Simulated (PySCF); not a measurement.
HO3S, charge -1, singlet, at a GFN2-xTB geometry (a state made from the parent by changing its charge); PBE0/def2-SVP (PySCF).

PySCF was given this input:
```python
from pyscf import gto, scf, dft

mol = gto.M(
    atom='''
O    -0.303377    1.370941    0.149168
S    -0.226821   -0.026027   -0.351222
O    -0.985288   -0.963442    0.499675
O     1.517162   -0.401131   -0.007775
H     1.801154    0.365486    0.491011
''',
    basis='def2-svp',
    charge=-1,
    spin=0,
    verbose=4,
)

mf = dft.RKS(mol)
mf.xc = 'pbe0'
mf.init_guess = 'huckel'
mf.kernel()
```

Task: Predict the main parts of the log of this PySCF run.

Result: 
```
PySCF version 2.14.0

[INPUT] verbose = 4
[INPUT] num. atoms = 5
[INPUT] num. electrons = 42
[INPUT] charge = -1
[INPUT] spin (= nelec alpha-beta = 2S) = 0
[INPUT] symmetry False subgroup None
[INPUT] Mole.unit = angstrom
[INPUT] Symbol           X                Y                Z      unit          X                Y                Z       unit  Magmom
[INPUT]  1 O     -0.303377000000   1.370941000000   0.149168000000 AA   -0.573299442492   2.590703022937   0.281886666549 Bohr   0.0
[INPUT]  2 S     -0.226821000000  -0.026027000000  -0.351222000000 AA   -0.428629569300  -0.049183901844  -0.663713388922 Bohr   0.0
[INPUT]  3 O     -0.985288000000  -0.963442000000   0.499675000000 AA   -1.861924473820  -1.820641516903   0.944248901292 Bohr   0.0
[INPUT]  4 O      1.517162000000  -0.401131000000  -0.007775000000 AA    2.867020666597  -0.758027730073  -0.014692620618 Bohr   0.0
[INPUT]  5 H      1.801154000000   0.365486000000   0.491011000000 AA    3.403687768165   0.690668442363   0.927876314149 Bohr   0.0

nuclear repulsion = 180.194188301284
number of shells = 29
number of NR pGTOs = 115
number of NR cGTOs = 65
basis = def2-svp
ecp = {}

******** <class 'pyscf.dft.rks.RKS'> ********
method = RKS
initial guess = huckel
damping factor = 0
level_shift factor = 0
DIIS = <class 'pyscf.scf.diis.CDIIS'>
diis_start_cycle = 1
diis_space = 8
diis_damp = 0
SCF conv_tol = 1e-09
SCF conv_tol_grad = None
SCF max_cycles = 50
direct_scf = True
direct_scf_tol = 1e-13
XC library pyscf.dft.libxc version 7.1.2
    S. Lehtola, C. Steigemann, M. J. T. Oliveira, and M. A. L. Marques,  SoftwareX 7, 1–5 (2018)
XC functionals = pbe0
    C. Adamo and V. Barone,  J. Chem. Phys. 110, 6158 (1999)
    M. Ernzerhof and G. E. Scuseria,  J. Chem. Phys. 110, 5029 (1999)
radial grids:
    Treutler-Ahlrichs [JCP 102, 346 (1995); DOI:10.1063/1.469408] (M4) radial grids

becke partition: Becke, JCP 88, 2547 (1988); DOI:10.1063/1.454033
pruning grids: <function nwchem_prune>
grids dens level: 3
symmetrized grids: False
atomic radii adjust function: <function treutler_atomic_radii_adjust>
small_rho_cutoff = 0
Set gradient conv threshold to 3.16228e-05
Initial guess from on-the-fly Huckel, doi:10.1021/acs.jctc.8b01089.
Spherically averaged atomic HF for {'S', 'O', 'H'}

******** <class 'pyscf.scf.atom_hf.AtomSphAverageRHF'> ********
method = AtomSphAverageRHF
initial guess = minao
damping factor = 0
level_shift factor = 0
DIIS = <class 'pyscf.scf.diis.CDIIS'>
diis_start_cycle = 1
diis_space = 8
diis_damp = 0
SCF conv_tol = 1e-09
SCF conv_tol_grad = None
SCF max_cycles = 50
direct_scf = True
direct_scf_tol = 1e-13
atom = O
Set gradient conv threshold to 3.16228e-05
Initial guess from minao.
init E= -74.1788039093236
cycle= 1 E= -74.1948875786556  delta_E= -0.0161  |g|=    0  |ddm|= 0.106
cycle= 2 E= -74.1952027336708  delta_E= -0.000315  |g|=    0  |ddm|= 0.0459
cycle= 3 E= -74.1952618091125  delta_E= -5.91e-05  |g|=    0  |ddm|= 0.0112
cycle= 4 E= -74.1952623833981  delta_E= -5.74e-07  |g|=    0  |ddm|= 0.00215
cycle= 5 E= -74.1952623834021  delta_E= -3.99e-12  |g|=    0  |ddm|= 2.69e-06
Extra cycle  E= -74.1952623834021  delta_E=    0  |g|=    0  |ddm|= 5.97e-08
Atomic HF for atom  O  converged. SCF energy = -74.1952623834021

******** <class 'pyscf.scf.atom_hf.AtomSphAverageRHF'> ********
method = AtomSphAverageRHF
initial guess = minao
damping factor = 0
level_shift factor = 0
DIIS = <class 'pyscf.scf.diis.CDIIS'>
diis_start_cycle = 1
diis_space = 8
diis_damp = 0
SCF conv_tol = 1e-09
SCF conv_tol_grad = None
SCF max_cycles = 50
direct_scf = True
direct_scf_tol = 1e-13
atom = S
Set gradient conv threshold to 3.16228e-05
Initial guess from minao.
init E= -397.022043699383
cycle= 1 E= -397.054064985953  delta_E= -0.032  |g|=    0  |ddm|= 0.137
cycle= 2 E= -397.054130671181  delta_E= -6.57e-05  |g|=    0  |ddm|= 0.0346
cycle= 3 E= -397.054133500904  delta_E= -2.83e-06  |g|=    0  |ddm|= 0.00351
cycle= 4 E= -397.054133574247  delta_E= -7.33e-08  |g|=    0  |ddm|= 0.0016
cycle= 5 E= -397.05413357434  delta_E= -9.32e-11  |g|=    0  |ddm|= 2.03e-05
Extra cycle  E= -397.05413357434  delta_E= 2.27e-13  |g|=    0  |ddm|= 1.92e-07
Atomic HF for atom  S  converged. SCF energy = -397.05413357434

******** 1 electron system ********
Atomic HF for atom  H  converged. SCF energy = -0.499278405714347

  HOMO = -0.209207095983138  LUMO = 0.0721312634804125  gap/eV = 7.65561
tot grids = 70936
init E= -622.773511257577
  HOMO = 0.0321132556311907  LUMO = 0.168025247949257  gap/eV = 3.69835
cycle= 1 E= -621.773108922116  delta_E=    1  |g|= 3.15  |ddm|= 4.74
  HOMO = 0.261765491969947  LUMO = 0.339858987294052  gap/eV = 2.12503
cycle= 2 E= -620.666167989327  delta_E= 1.11  |g|= 3.75  |ddm|= 6.05
  HOMO = 0.0316300735683859  LUMO = 0.292241130951211  gap/eV = 7.09159
cycle= 3 E= -623.748845955993  delta_E= -3.08  |g|= 0.368  |ddm|= 3.85
  HOMO = -0.0435920072219433  LUMO = 0.229249716630477  gap/eV = 7.42440
cycle= 4 E= -623.761669451757  delta_E= -0.0128  |g|= 0.286  |ddm|= 0.69
  HOMO = -0.0252895578550123  LUMO = 0.247836170231291  gap/eV = 7.43213
cycle= 5 E= -623.775978988526  delta_E= -0.0143  |g|= 0.123  |ddm|= 0.338
  HOMO = -0.017971908249069  LUMO = 0.256899822226848  gap/eV = 7.47964
cycle= 6 E= -623.778917411827  delta_E= -0.00294  |g|= 0.0142  |ddm|= 0.102
  HOMO = -0.0187619142866371  LUMO = 0.256806240805721  gap/eV = 7.49859
cycle= 7 E= -623.778926552648  delta_E= -9.14e-06  |g|= 0.0136  |ddm|= 0.0254
  HOMO = -0.0189820870824207  LUMO = 0.256601919625633  gap/eV = 7.49902
cycle= 8 E= -623.778962555195  delta_E= -3.6e-05  |g|= 0.00158  |ddm|= 0.0125
  HOMO = -0.0189495814614355  LUMO = 0.256637231725392  gap/eV = 7.49910
cycle= 9 E= -623.778963009227  delta_E= -4.54e-07  |g|= 0.000431  |ddm|= 0.00144
  HOMO = -0.0189560672645572  LUMO = 0.256620067155739  gap/eV = 7.49881
cycle= 10 E= -623.778963049569  delta_E= -4.03e-08  |g|= 3.92e-05  |ddm|= 0.000499
  HOMO = -0.0189563476265429  LUMO = 0.256617621573058  gap/eV = 7.49875
cycle= 11 E= -623.778963049957  delta_E= -3.88e-10  |g|= 1.11e-05  |ddm|= 6.1e-05
  HOMO = -0.0189567292019701  LUMO = 0.25661793213035  gap/eV = 7.49877
Extra cycle  E= -623.778963049943  delta_E= 1.44e-11  |g|= 1.4e-05  |ddm|= 2.2e-05
converged SCF energy = -623.778963049943
```
